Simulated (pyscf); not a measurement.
HO–CH₂–CH₂–Mg–OH -> H₃C–CH₂–O–Mg–OH, a concerted two-bond exchange (singlet surface; C–Mg, H–O broken, Mg–O, C–H formed). Optimised with ωB97X-D3(BJ)/def2-SVP in PySCF. Energies in kcal/mol from the reactant's lowest minimum found.

AM1 to PM7: differences of heats of formation from MOPAC, which are fitted to 298 K values and so differ in kind from electronic energies by zero-point and thermal terms. 

Task: In single points PM7 puts the saddle at 60.0 kcal/mol and the reaction energy at +13.2 kcal/mol. Should these be trusted to within a few kcal/mol? Compare with ωB97M-D3(BJ)/def2-TZVP.

Result: ωB97M-D3(BJ)/def2-TZVP gives ΔE‡ = 43.9 kcal/mol and ΔE = -17.8 kcal/mol. PM7 lies 16.1 kcal/mol over it in the barrier and 31.0 kcal/mol over it in the reaction energy, so on this step it does not hold to within 3.0 kcal/mol. ωB97M-D3(BJ)/def2-TZVP has limits of its own. What is counted as formed (Mg–O) is already present as a longer contact within the reactant molecule. At the saddle there is also a short H–Mg contact that neither side keeps. HO–CH₂–CH₂–Mg–OH is closed by a dative Mg–O contact. One saddle was located; it need not be the lowest between these sides.
